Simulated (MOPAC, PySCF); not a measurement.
[Zr(OCH3)3(Br)], neutral singlet in the gas phase. 

Cartesian coordinates (Å):
```xyz
17

Zr    -0.1584     0.0684     0.5921
O     -0.3185     0.7329     2.3857
C     -0.4695     1.1394     3.7078
H     -1.5200     1.0379     4.0349
H     -0.1756     2.1977     3.8225
H      0.1618     0.5332     4.3821
O     -1.8945    -0.3973    -0.0805
C     -3.1574    -0.7903    -0.5125
H     -3.9225    -0.5738     0.2546
H     -3.1819    -1.8737    -0.7281
H     -3.4351    -0.2509    -1.4353
O      0.9744    -1.4808     0.5767
C      1.7389    -2.6427     0.6159
H      2.1362    -2.8201     1.6315
H      2.5944    -2.5657    -0.0783
H      1.1373    -3.5217     0.3224
Br     0.8646     1.8793    -0.8935
```
Charge 0, multiplicity 1.

All levels are single points at this geometry (r2SCAN-D4/def2-SVP); Pople sets use spherical d functions. Orbital energies aren't observables, and empty levels follow the basis.

| level | HOMO (eV) | LUMO (eV) | gap (eV) | dipole (D) | vertical IE, Delta-SCF (eV) |
|---|---|---|---|---|---|
| B3LYP-D3(BJ)/def2-TZVP in PySCF | -7.52 | -0.48 | 7.04 | 3.86 | – |
| PBE-D3(BJ)/def2-TZVP in PySCF | -6.45 | -1.09 | 5.36 | 3.85 | – |
| TPSSh-D3(BJ)/def2-TZVP in PySCF | -7.08 | -0.64 | 6.44 | 3.93 | – |
| B3LYP/6-311+G** (LANL2DZ on Br, Zr) in PySCF | -7.55 | -0.80 | 6.75 | 4.33 | – |
| B3LYP/6-31G* (LANL2DZ on Zr) in PySCF | -7.34 | -0.59 | 6.75 | 4.50 | 9.43 |
| B3LYP/LANL2DZ in PySCF | -7.33 | -0.54 | 6.80 | 4.95 | – |
| BP86/6-31G* (LANL2DZ on Zr) in PySCF | -6.38 | -1.26 | 5.12 | 4.55 | – |
| M06-2X/6-31G* (LANL2DZ on Zr) in PySCF | -8.94 | 0.27 | 9.20 | 4.56 | – |
| PBE/6-31G* (LANL2DZ on Zr) in PySCF | -6.27 | -1.15 | 5.13 | 4.53 | – |
| SVWN5/6-31G* (LANL2DZ on Zr) in PySCF | -6.40 | -1.27 | 5.12 | 4.60 | – |
| HF/6-31G* (LANL2DZ on Zr) in PySCF | -10.75 | 2.05 | 12.80 | 4.56 | – |
| PM6 in MOPAC | -9.36 | 0.30 | 9.66 | 4.91 | – |
| PM7 in MOPAC | -8.73 | 2.84 | 11.57 | 4.97 | – |
